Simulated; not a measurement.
C3H9GeO3, charge +1, singlet, geometry from GFN2-xTB (a state made from the parent by changing its charge); HF/6-31G.

Here is a job for the program.
Input:
```yaml
crystal:
  periodic: [false, false, false]
  atoms:
    - {symbol: C, position_ang: [-0.74388521, 2.76160370, -0.20125238]}
    - {symbol: O, position_ang: [0.18274321, 1.68290971, 0.02205866]}
    - {symbol: Ge, position_ang: [0.00490598, -0.00113897, -0.02863769]}
    - {symbol: O, position_ang: [1.33734252, -0.99923524, 0.28603754]}
    - {symbol: C, position_ang: [2.73782390, -0.71705205, 0.46241149]}
    - {symbol: O, position_ang: [-1.53890434, -0.68031289, -0.18747387]}
    - {symbol: C, position_ang: [-1.99486764, -2.04348597, -0.26459249]}
    - {symbol: H, position_ang: [-0.82514735, 2.97071131, -1.26747965]}
    - {symbol: H, position_ang: [-1.72801615, 2.55501367, 0.21912194]}
    - {symbol: H, position_ang: [-0.29912505, 3.61493199, 0.31346110]}
    - {symbol: H, position_ang: [2.90681703, 0.18938977, 1.04354105]}
    - {symbol: H, position_ang: [3.12300314, -1.57872069, 1.01017635]}
    - {symbol: H, position_ang: [3.23004283, -0.64146503, -0.50668615]}
    - {symbol: H, position_ang: [-3.04095694, -2.00004349, 0.04310337]}
    - {symbol: H, position_ang: [-1.92272908, -2.40415330, -1.29019322]}
    - {symbol: H, position_ang: [-1.44475711, -2.70250376, 0.40698270]}
basis:
  gaussian:
    orbitals: 6-31G
    point_charges:
      - {charge: 1.0, position_ang: [6.3206, -0.5582, 1.9645]}
hamiltonian:
  xc: hf
total_charge: 1
```

It wrote (shortened):

```
Functional definition: HF
1153 factors; integrals over basis functions are off by at most 3.6e-4 eV
mean field evaluation 1: about -65790.6332 eV, gradient 5.6e1 eV
mean field evaluation 2: about -65790.8247 eV, gradient 5.7e1 eV
mean field evaluation 4: about -65796.9869 eV, gradient 3.6e0 eV
mean field evaluation 8: about -65797.0283 eV, gradient 2.3e-4 eV
mean field -65797.02831340 eV, -2417.9961916897 hartree, gradient 1.9e-5 eV, S^2 0.000000; 0 other end points of the search recorded, 0 dependent functions left out
reference -65797.02831340 eV, -2417.9961916897 hartree; 41, 41 occupied and 60, 60 virtual orbitals, 1153 factors
Total energy: -65797.02831340 eV, -2417.9961916897 hartree
```
